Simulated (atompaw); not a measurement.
# Scattering properties, PAW (atompaw) potential for Zn (Z = 30)

atompaw 4.2.0.5 input, output lines left out:

```
Zn 30
LDA-PW scalarrelativistic loggrid 1500 logderivrange -3 5 201
4 4 3 0 0 0
4 0 1
4 1 0
0 0 0
c
c
c
v
c
c
v
v
2
2.30 2.15 1.75 1.60
y
2.45
n
y
3.65
n
y
-0.55
n
custom polynom2 7 10 vanderbiltortho sinc
bessel
2.30
2.30
2.30
2.30
1.00
1.00
```

The phase is arctan(r·u′/u) with u = r·R(r), unwrapped; energies in Ry, scanned from -3 to 5 Ry. A pole is an energy at which the radial function vanishes at the test radius. The pseudo phase is shifted by a multiple of π to meet the all-electron one at the reference energy, and phase errors are pseudo minus all-electron; the curves can meet again beyond the range given. Levels narrower than the energy grid can be missing from the lists of poles.

Task: For each channel, where are the poles, and over which energies does the pseudopotential scatter like the atom?

Result:

| channel | radius (bohr) | reference energy (Ry) | poles, all-electron | poles, pseudo | unbroken range about the reference energy with phases within 0.05 rad | phase error 1 Ry above the reference energy (rad) |
| --- | --- | --- | --- | --- | --- | --- |
| s | 2.31 | -1.05 | 1.00 | 1.00 | below 4.7 | -0.000 |
| p | 2.31 | -0.59 | 2.24 | 2.23 | the whole range | -0.001 |
| d | 2.31 | -1.48 | -1.37, 4.43 | -1.37, 4.46 | the whole range | +0.000 |

A Bessel basis up to 400 Ry misses an occupied level by 0.51 Ry, so cutoffs and ghosts were not judged.

Phases in the s channel:

```tsv
E (Ry)	all-electron	pseudo
-3.00	1.188	1.188
-2.76	1.150	1.149
-2.52	1.099	1.098
-2.28	1.029	1.028
-2.04	0.927	0.926
-1.80	0.768	0.767
-1.56	0.504	0.504
-1.32	0.076	0.075
-1.08	-0.450	-0.450
-0.84	-0.857	-0.857
-0.60	-1.105	-1.105
-0.36	-1.256	-1.257
-0.12	-1.355	-1.355
0.12	-1.425	-1.425
0.36	-1.476	-1.477
0.60	-1.517	-1.518
0.84	-1.551	-1.551
1.08	-1.579	-1.580
1.32	-1.605	-1.605
1.56	-1.628	-1.628
1.80	-1.650	-1.650
2.04	-1.671	-1.671
2.28	-1.692	-1.692
2.52	-1.714	-1.714
2.76	-1.737	-1.737
3.00	-1.762	-1.763
3.24	-1.791	-1.791
3.48	-1.823	-1.825
3.72	-1.862	-1.865
3.96	-1.910	-1.916
4.20	-1.972	-1.983
4.44	-2.056	-2.077
4.68	-2.174	-2.218
4.92	-2.351	-2.446
```

Timing: the atompaw run behind this took 2.8 s (wall time) on one thread (processor not recorded).
